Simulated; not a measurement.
`BS[SiH3]` + `CNCCN` → `BNCCN` + `CS[SiH3]`  (formal exchange of groups at a B–S bond)

Computed with an electronic-structure code on PBE0-D4/def2-TZVP structures; ΔE is electronic, products minus reactants. CCSD(T)/CBS is the MP2 limit (def2-TZVPP, def2-QZVPP) plus CCSD(T) − MP2 in def2-TZVPP, frozen cores. DFT in def2-TZVPP. B3LYP here is the variant with VWN-RPA as its local correlation; programs differ in this. Each species was taken in one conformer, which may not be the lowest.

`BS[SiH3]`:

Z-matrix (Å, degrees):
```
Si
S 1 2.156
H 1 1.482 2 109.9
H 1 1.483 2 107.0 3 -119.4
H 1 1.482 2 109.9 3 121.2
B 2 1.775 1 99.5 3 -60.7
H 6 1.192 2 116.9 1 180.0
H 6 1.195 2 121.4 1 0.0
```

`CNCCN`:

```xyz
15

C    -0.547   -1.080   -1.769
N     0.275   -0.501   -0.731
C    -0.377    0.568   -0.004
C     0.495    1.036    1.152
N     0.800    0.023    2.145
H     0.020   -1.838   -2.313
H    -1.410   -1.576   -1.315
H    -0.932   -0.348   -2.498
H     1.137   -0.152   -1.133
H    -0.639    1.428   -0.648
H    -1.322    0.175    0.392
H     0.016    1.886    1.647
H     1.441    1.417    0.746
H     1.081   -0.824    1.661
H    -0.036   -0.213    2.666
```

`BNCCN`:

```xyz
14

B     1.273    0.676   -1.925
N     0.266    0.460   -1.004
C     0.360    0.550    0.433
C    -0.241   -0.674    1.101
N    -1.640   -0.802    0.719
H     1.031    0.541   -3.090
H     2.362    0.993   -1.535
H    -0.656    0.166   -1.296
H    -0.167    1.445    0.795
H     1.410    0.660    0.712
H     0.290   -1.562    0.746
H    -0.078   -0.606    2.187
H    -2.211   -0.127    1.213
H    -2.000   -1.720    0.943
```

`CS[SiH3]`:

Cartesian coordinates in Å:
```
C -0.360 1.409 0.455
S 0.214 0.684 -1.108
Si 0.364 -1.347 -0.504
H -1.321 0.989 0.753
H -0.481 2.478 0.281
H 0.373 1.262 1.249
H 0.831 -2.103 -1.692
H -0.953 -1.869 -0.049
H 1.331 -1.503 0.616
```

| level | ΔE (kJ/mol) | difference from CCSD(T)/CBS |
| --- | --- | --- |
| PBE-D4 | -81.0 | 0.4 |
| r2SCAN-D4 | -80.3 | 1.1 |
| PBE0-D4 | -80.4 | 1.0 |
| B3LYP-D4 | -85.1 | -3.7 |
| ωB97X-V | -80.3 | 1.1 |
| PBE | -81.0 | 0.4 |
| HF/def2-TZVPP | -78.4 | 3.0 |
| MP2/def2-TZVPP | -80.8 | 0.6 |
| SCS-MP2/def2-TZVPP | -80.7 | 0.7 |
| CCSD/def2-TZVPP | -78.9 | 2.5 |
| CCSD(T)/def2-TZVPP | -78.6 | 2.8 |
| MP2/def2-QZVPP | -82.6 | -1.2 |
| SCS-MP2/def2-QZVPP | -82.6 | -1.2 |
| HF/CBS(def2) | -79.2 | 2.2 |
| MP2/CBS(def2) | -83.6 | -2.2 |
| CCSD/CBS(def2) | -81.7 | -0.3 |
| CCSD(T)/CBS | -81.4 | 0 |

Largest T1 diagnostic among the species: 0.014.

CCSD(T)/CBS has its own doubt, a few kJ/mol and more with outer-core shells, so smaller differences from it don't rank the levels.

Wall times of runs on species here (8 to 15 atoms): PBE-D4/def2-TZVPP single point (4 runs), 1.1 to 3 s each; B3LYP-D4/def2-TZVPP single point (4 runs), 1.9 to 6.5 s each; r2SCAN-D4/def2-TZVPP single point (4 runs), 2.2 to 5.5 s each; PBE0-D4/def2-TZVP relaxation (4 runs), 6.5 to 45 s each; MP2/def2-QZVPP single point (4 runs), 6.5 to 40 s each; CCSD(T)/def2-TZVPP single point (4 runs), 16 s to 15 min each. They ran on 2 to 4 threads of Arm Neoverse V1 or Arm Neoverse V2. The hosts were shared with other jobs. The program was a development build.
